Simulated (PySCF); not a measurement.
CH, charge +1, singlet, geometry from GFN2-xTB (a state made from the parent by changing its charge); CCSD(T)/def2-SVP in PySCF.

PySCF was given this input:
```python
from pyscf import gto, scf, cc

mol = gto.M(
    atom='''
C    -0.000000   -0.000000   -0.171477
H     0.000000    0.000000    1.028862
''',
    basis='def2-svp',
    charge=1,
    spin=0,
    verbose=4,
)

mf = scf.RHF(mol)
mf.kernel()

mycc = cc.CCSD(mf)
mycc.direct = True
mycc.kernel()
et = mycc.ccsd_t()
print('E(CCSD(T)) = %.10f' % (mycc.e_tot + et))
mf.analyze()
```

The log (banner, timings and long lists left out):

```
PySCF version 2.14.0

[INPUT] verbose = 4
[INPUT] num. atoms = 2
[INPUT] num. electrons = 6
[INPUT] charge = 1
[INPUT] spin (= nelec alpha-beta = 2S) = 0
[INPUT] symmetry False subgroup None
[INPUT] Mole.unit = angstrom
[INPUT] Symbol           X                Y                Z      unit          X                Y                Z       unit  Magmom
[INPUT]  1 C      0.000000000000   0.000000000000  -0.171477000000 AA    0.000000000000   0.000000000000  -0.324044566662 Bohr   0.0
[INPUT]  2 H      0.000000000000   0.000000000000   1.028862000000 AA    0.000000000000   0.000000000000   1.944267399972 Bohr   0.0

nuclear repulsion = 2.64513880288818
number of shells = 9
number of NR pGTOs = 31
number of NR cGTOs = 19
basis = def2-svp
ecp = {}

******** <class 'pyscf.scf.hf.RHF'> ********
method = RHF
initial guess = minao
damping factor = 0
level_shift factor = 0
DIIS = <class 'pyscf.scf.diis.CDIIS'>
diis_start_cycle = 1
diis_space = 8
diis_damp = 0
SCF conv_tol = 1e-09
SCF conv_tol_grad = None
SCF max_cycles = 50
direct_scf = True
direct_scf_tol = 1e-13
Set gradient conv threshold to 3.16228e-05
Initial guess from minao.
init E= -37.8278437198556
  HOMO = -0.257581513194482  LUMO = -0.0597213630884351  gap/eV = 5.38405
cycle= 1 E= -37.755768000292  delta_E= 0.0721  |g|= 0.46  |ddm|= 1.25
  HOMO = -0.938495274819576  LUMO = -0.459508137194469  gap/eV = 13.03390
cycle= 2 E= -37.8527343991596  delta_E= -0.097  |g|= 0.0662  |ddm|= 0.889
  HOMO = -0.863777541702351  LUMO = -0.333195660910898  gap/eV = 14.43787
cycle= 3 E= -37.8544827418232  delta_E= -0.00175  |g|= 0.0177  |ddm|= 0.122
  HOMO = -0.863994634971347  LUMO = -0.330353716779271  gap/eV = 14.52111
cycle= 4 E= -37.8546878144842  delta_E= -0.000205  |g|= 0.00282  |ddm|= 0.0469
  HOMO = -0.864118749374283  LUMO = -0.330305543281862  gap/eV = 14.52580
cycle= 5 E= -37.8546937722528  delta_E= -5.96e-06  |g|= 0.000238  |ddm|= 0.00835
  HOMO = -0.864151068086247  LUMO = -0.330283511093489  gap/eV = 14.52728
cycle= 6 E= -37.854693804924  delta_E= -3.27e-08  |g|= 2.69e-05  |ddm|= 0.000877
  HOMO = -0.864151664759107  LUMO = -0.330288372115581  gap/eV = 14.52716
cycle= 7 E= -37.8546938052698  delta_E= -3.46e-10  |g|= 2.82e-06  |ddm|= 9.84e-05
  HOMO = -0.864151128447014  LUMO = -0.33028772951819  gap/eV = 14.52716
Extra cycle  E= -37.8546938052737  delta_E= -3.91e-12  |g|= 8.73e-07  |ddm|= 5.43e-06
converged SCF energy = -37.8546938052737

******** <class 'pyscf.cc.ccsd.CCSD'> ********
CC2 = 0
CCSD nocc = 3, nmo = 19
max_cycle = 50
direct = 1
conv_tol = 1e-07
conv_tol_normt = 1e-05
diis_space = 6
diis_start_cycle = 0
diis_start_energy_diff = 1e+09
Init t2, MP2 energy = -37.9261068437209  E_corr(MP2) -0.0714130384471911
Init E_corr(CCSD) = -0.0714130384475061
cycle = 1  E_corr(CCSD) = -0.0894174253931964  dE = -0.0180043869  norm(t1,t2) = 0.0529857
cycle = 2  E_corr(CCSD) = -0.0959021635561375  dE = -0.00648473816  norm(t1,t2) = 0.0289303
cycle = 3  E_corr(CCSD) = -0.102692619510286  dE = -0.00679045595  norm(t1,t2) = 0.0174893
cycle = 4  E_corr(CCSD) = -0.102371389260428  dE = 0.00032123025  norm(t1,t2) = 0.00408997
cycle = 5  E_corr(CCSD) = -0.102480023144289  dE = -0.000108633884  norm(t1,t2) = 0.00145983
cycle = 6  E_corr(CCSD) = -0.102457626008412  dE = 2.23971359e-05  norm(t1,t2) = 0.000434806
cycle = 7  E_corr(CCSD) = -0.102433397351146  dE = 2.42286573e-05  norm(t1,t2) = 0.000107296
cycle = 8  E_corr(CCSD) = -0.102438787223817  dE = -5.38987267e-06  norm(t1,t2) = 2.08428e-05
cycle = 9  E_corr(CCSD) = -0.102438705604801  dE = 8.16190164e-08  norm(t1,t2) = 3.73715e-06
CCSD converged
E(CCSD) = -37.95713251087849  E_corr = -0.1024387056048007
CCSD(T) correction = -0.00168649314172895
E(CCSD(T)) = -37.9588190040
**** SCF Summaries ****
Total Energy =                         -37.854693805273691
Nuclear Repulsion Energy =               2.645138802888185
One-electron Energy =                  -53.150625237784141
Two-electron Energy =                   12.650792629622268
Two-electron Coulomb Energy =           17.724298294790461
DFT Exchange-Correlation Energy =       -5.073505665168193
HOMO-LUMO gap [eV] =                    14.527163030201486
**** MO energy ****
MO #1   energy= -11.8436516913213  occ= 2
MO #2   energy= -1.21671691869228  occ= 2
MO #3   energy= -0.864151128447014 occ= 2
MO #4   energy= -0.33028772951819  occ= 0
MO #5   energy= -0.330287729518187 occ= 0
MO #6   energy= -0.090863561974158 occ= 0
MO #7   energy= 0.228566059276782  occ= 0
MO #8   energy= 0.323358121984402  occ= 0
MO #9   energy= 0.351725612793958  occ= 0
MO #10  energy= 0.351725612793962  occ= 0
MO #11  energy= 0.452436944526715  occ= 0
 ** Mulliken pop on meta-lowdin orthogonal AOs  **
 ** Mulliken pop  **
pop of  0 C 1s            1.99998
pop of  0 C 2s            1.79542
pop of  0 C 3s            0.00632
pop of  0 C 2px           0.00000
pop of  0 C 2py           0.00000
pop of  0 C 2pz           1.43450
pop of  0 C 3px           0.00000
pop of  0 C 3py           0.00000
pop of  0 C 3pz           0.00873
pop of  0 C 3dxy          0.00000
pop of  0 C 3dyz          0.00000
pop of  0 C 3dz^2         0.00689
pop of  0 C 3dxz          0.00000
pop of  0 C 3dx2-y2       0.00000
pop of  1 H 1s            0.72151
pop of  1 H 2s            0.02231
pop of  1 H 2px           0.00000
pop of  1 H 2py           0.00000
pop of  1 H 2pz           0.00433
 ** Mulliken atomic charges  **
charge of    0C =      0.74815
charge of    1H =      0.25185

WARN: System has nonzero charge 1; the dipole moment is origin-dependent.
Location of origin: [0. 0. 0.]

Dipole moment(X, Y, Z, Debye): -0.00000,  0.00000,  1.69806
```
